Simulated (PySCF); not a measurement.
PySCF input for In(F)(Cl)2(SH2) (Cl₂FH₂InS), SMILES S.[F][In]([Cl])[Cl] (of its parts, which are bonded in the computed structure), neutral, multiplicity 1, TDA-M06-2X/def2-SVPD. Coordinates come from a B3LYP-D3(BJ)/def2-SVP optimisation. The structure was generated by enumeration; whether it is a known compound was not checked. The def2 effective core potentials stand for the cores of In; spin–orbit coupling is left out.

```python
import numpy as np
from pyscf import gto, scf, dft, tdscf

mol = gto.M(
    atom='''
    In    0.26429487    0.15085859   -0.11622172
    F     0.65683097    1.55086112    1.23056758
    Cl    1.81047787   -1.59408260   -0.34880554
    Cl   -1.17996377    0.82841646   -1.84724405
    S    -1.62228832   -0.56435238    1.78091350
    H    -1.06495232    0.54225430    2.34356282
    H    -2.55910120    0.15388691    1.11442063
    ''',
    basis='def2-SVPD',
    ecp={'In': 'def2-svp'},
    charge=0,
    spin=0,
    max_memory=1600,
    verbose=4,
)
mf = dft.RKS(mol, xc='m06-2x').density_fit(auxbasis='def2-universal-jkfit')
mf.grids.level = 4
mf.conv_tol = 1e-9
mf.max_cycle = 100
mf.kernel()
mf.grids = dft.Grids(mol).set(level=2).build(with_non0tab=True)  # coarser grid for the response kernel
td = tdscf.TDA(mf)
td.singlet = True
td.nstates = 10
td.conv_tol = 1e-4
td.positive_eig_threshold = 1e-6
td.kernel(x0=td.get_init_guess(mf, 15))
td.analyze()
tt = tdscf.TDA(mf)
tt.singlet = False
tt.nstates = 4
tt.conv_tol = 1e-4
tt.positive_eig_threshold = 1e-6
tt.kernel(x0=tt.get_init_guess(mf, 9))
tt.analyze(verbose=3)
```

It prints:

```
PySCF version 2.14.0

[INPUT] verbose = 4
[INPUT] num. atoms = 7
[INPUT] num. electrons = 82
[INPUT] charge = 0
[INPUT] spin (= nelec alpha-beta = 2S) = 0
[INPUT] symmetry False subgroup None
[INPUT] Mole.unit = angstrom
[INPUT] Symbol           X                Y                Z      unit          X                Y                Z       unit  Magmom
[INPUT]  1 In     0.264294870000   0.150858590000  -0.116221720000 AA    0.499444920428   0.285081418638  -0.219627220526 Bohr   0.0
[INPUT]  2 F      0.656830970000   1.550861120000   1.230567580000 AA    1.241230643432   2.930702774036   2.325435703969 Bohr   0.0
[INPUT]  3 Cl     1.810477870000  -1.594082600000  -0.348805540000 AA    3.421307328886  -3.012379533935  -0.659146941331 Bohr   0.0
[INPUT]  4 Cl    -1.179963770000   0.828416460000  -1.847244050000 AA   -2.229808362209   1.565480226482  -3.490785339732 Bohr   0.0
[INPUT]  5 S     -1.622288320000  -0.564352380000   1.780913500000 AA   -3.065680619881  -1.066471435946   3.365438766541 Bohr   0.0
[INPUT]  6 H     -1.064952320000   0.542254300000   2.343562820000 AA   -2.012468220520   1.024712116868   4.428691885513 Bohr   0.0
[INPUT]  7 H     -2.559101200000   0.153886910000   1.114420630000 AA   -4.836000393046   0.290804114056   2.105949778265 Bohr   0.0

nuclear repulsion = 484.433076550033
number of shells = 62
number of NR pGTOs = 255
number of NR cGTOs = 152
basis = def2-SVPD
ecp = {'In': 'def2-svp'}


[settings echo left out]
init E= -1587.64736545279
  HOMO = -0.647581486828914  LUMO = -0.55564334770692  gap/eV = 2.50176
cycle= 1 E= -1608.23629946508  delta_E= -20.6  |g|= 1.97  |ddm|= 13.6
  HOMO = -0.116660052371795  LUMO = -0.114731222652726  gap/eV = 0.05249
cycle= 2 E= -1607.84302282426  delta_E= 0.393  |g|= 2.57  |ddm|= 7.26
  HOMO = -0.352656608953203  LUMO = -0.0551457343409313  gap/eV = 8.09568
cycle= 3 E= -1609.25687910069  delta_E= -1.41  |g|= 0.535  |ddm|= 2.54
  HOMO = -0.380672016670364  LUMO = -0.0717402170529998  gap/eV = 8.40646
cycle= 4 E= -1609.2970230908  delta_E= -0.0401  |g|= 0.303  |ddm|= 0.649
  HOMO = -0.38902049778171  LUMO = -0.0626780151390886  gap/eV = 8.88023
cycle= 5 E= -1609.31291519525  delta_E= -0.0159  |g|= 0.0259  |ddm|= 0.219
  HOMO = -0.386058491551312  LUMO = -0.0619460275309894  gap/eV = 8.81955
cycle= 6 E= -1609.31313195608  delta_E= -0.000217  |g|= 0.00942  |ddm|= 0.0485
  HOMO = -0.386609063672557  LUMO = -0.0617639171060754  gap/eV = 8.83949
cycle= 7 E= -1609.3131654816  delta_E= -3.35e-05  |g|= 0.0019  |ddm|= 0.0192
  HOMO = -0.386559068552168  LUMO = -0.0616971930546477  gap/eV = 8.83994
cycle= 8 E= -1609.31316704685  delta_E= -1.57e-06  |g|= 0.000723  |ddm|= 0.0049
  HOMO = -0.38657119641606  LUMO = -0.0617185431421857  gap/eV = 8.83969
cycle= 9 E= -1609.3131672583  delta_E= -2.11e-07  |g|= 0.000154  |ddm|= 0.0016
  HOMO = -0.386577024723741  LUMO = -0.0617239870067286  gap/eV = 8.83970
cycle= 10 E= -1609.31316727128  delta_E= -1.3e-08  |g|= 5.33e-05  |ddm|= 0.000439
  HOMO = -0.386570757827237  LUMO = -0.0617195565538758  gap/eV = 8.83965
cycle= 11 E= -1609.31316727229  delta_E= -1.01e-09  |g|= 9.71e-06  |ddm|= 9.67e-05
  HOMO = -0.386571423110708  LUMO = -0.061720414795464  gap/eV = 8.83965
cycle= 12 E= -1609.31316727234  delta_E= -4.37e-11  |g|= 1.87e-06  |ddm|= 2.41e-05
  HOMO = -0.386571248152138  LUMO = -0.0617202297465682  gap/eV = 8.83965
Extra cycle  E= -1609.31316727234  delta_E= -3.18e-12  |g|= 1.45e-06  |ddm|= 4.36e-06
converged SCF energy = -1609.31316727234
tot grids = 71632
Overwritten attributes  positive_eig_threshold  of <class 'pyscf.tdscf.rks.TDA'>


******** <class 'pyscf.tdscf.rks.TDA'> for <class 'pyscf.df.df_jk.DFRKS'> ********
nstates = 10 singlet
deg_eia_thresh = 1.000e-03
wfnsym = None
conv_tol = 0.0001
eigh lindep = 1e-12
eigh level_shift = 0
eigh max_cycle = 100


Excitation energies (eV)
[5.73413325 5.78038354 5.91329487 5.95112028 6.86981809 7.01347332
 7.09838126 7.6640306  7.67260162 7.71899889]

** Singlet excitation energies and oscillator strengths **
Excited State   1:      5.73413 eV    216.22 nm  f=0.0218
      38 -> 42       -0.10428
      39 -> 42       -0.16644
      40 -> 42       -0.64851
Excited State   2:      5.78038 eV    214.49 nm  f=0.0065
      39 -> 42        0.65901
      40 -> 42       -0.16802
Excited State   3:      5.91329 eV    209.67 nm  f=0.0755
      37 -> 42       -0.16008
      38 -> 42        0.43798
      41 -> 42        0.48757
Excited State   4:      5.95112 eV    208.34 nm  f=0.0686
      37 -> 42       -0.16687
      38 -> 42       -0.50896
      41 -> 42        0.41262
Excited State   5:      6.86982 eV    180.48 nm  f=0.0329
      36 -> 45       -0.10126
      37 -> 42       -0.20384
      37 -> 43       -0.19361
      37 -> 45        0.29697
      41 -> 43       -0.29839
      41 -> 45        0.39744
Excited State   6:      7.01347 eV    176.78 nm  f=0.1440
      33 -> 42       -0.11937
      34 -> 42       -0.17909
      37 -> 42       -0.55201
      41 -> 42       -0.20246
      41 -> 45       -0.17202
Excited State   7:      7.09838 eV    174.67 nm  f=0.2309
      33 -> 42       -0.19706
      34 -> 42        0.13560
      36 -> 42       -0.57719
      39 -> 44       -0.19728
Excited State   8:      7.66403 eV    161.77 nm  f=0.0608
      33 -> 42        0.11492
      34 -> 42        0.31866
      37 -> 43       -0.19357
      37 -> 45       -0.15951
      41 -> 43       -0.41194
      41 -> 45       -0.26632
Excited State   9:      7.67260 eV    161.59 nm  f=0.0007
      40 -> 43        0.18698
      40 -> 44       -0.62818
      40 -> 45        0.10502
Excited State  10:      7.71900 eV    160.62 nm  f=0.0056
      33 -> 42        0.52610
      34 -> 42       -0.15255
      36 -> 42       -0.12142
      39 -> 44       -0.30102

** Transition electric dipole moments (AU) **
state          X           Y           Z        Dip. S.      Osc.
  1        -0.2824      0.1699     -0.2165      0.1555      0.0218
  2        -0.0301      0.1259     -0.1699      0.0456      0.0065
  3        -0.3131      0.1825      0.6241      0.5209      0.0755
  4        -0.4952     -0.4088      0.2412      0.4705      0.0686
  5         0.2481      0.0594     -0.3614      0.1957      0.0329
  6         0.3107      0.2924     -0.8099      0.8380      0.1440
  7        -0.9599      0.6082     -0.1907      1.3276      0.2309
  8         0.3253      0.0080     -0.4667      0.3236      0.0608
  9        -0.0605      0.0039     -0.0013      0.0037      0.0007
 10        -0.1193      0.1229     -0.0096      0.0295      0.0056

WARN: ECP detected. Skipping calculation of transition velocity and magnetic dipole moments, which have not yet been implemented.



******** <class 'pyscf.tdscf.rks.TDA'> for <class 'pyscf.df.df_jk.DFRKS'> ********
nstates = 4 triplet
deg_eia_thresh = 1.000e-03
wfnsym = None
conv_tol = 0.0001
eigh lindep = 1e-12
eigh level_shift = 0
eigh max_cycle = 100


Excitation energies (eV)
[5.34660461 5.44365535 5.49503308 5.54023666]

** Triplet excitation energies and oscillator strengths **
Excited State   1:      5.34660 eV    231.89 nm  f=0.0000
Excited State   2:      5.44366 eV    227.76 nm  f=0.0000
Excited State   3:      5.49503 eV    225.63 nm  f=0.0000
Excited State   4:      5.54024 eV    223.79 nm  f=0.0000
```

Self-consistency was reached.

Cost: roughly 7 core-minutes.
